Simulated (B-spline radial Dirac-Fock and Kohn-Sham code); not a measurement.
# Elastic scattering of 364 eV positrons by atomic copernicium

Calculated with an atomic code on a B-spline grid, using relativistic (Dirac) partial waves in the static field of the Dirac-Fock atom, without polarisation or absorption potentials.

```csv
θ (°),dσ/dΩ (Å²/sr)
0,21.3
0.5,21.3
1,21.1
2,20.5
4,18.3
8,12.0
12,6.46
16,3.18
24,0.976
32,0.496
45,0.229
60,0.117
75,0.0708
90,0.0480
105,0.0355
120,0.0282
135,0.0237
150,0.0211
165,0.0197
180,0.0192
```

Problem. What integrated cross sections go with this distribution?

Solution. The total elastic cross section is 3.87 Å², the first transport cross section 0.668 Å² and the second, weighted with (3/2) sin²θ, 1.15 Å². The mean deflection is ⟨1 − cos θ⟩ = 0.173, and 4.9 % of the collisions scatter beyond 90°.
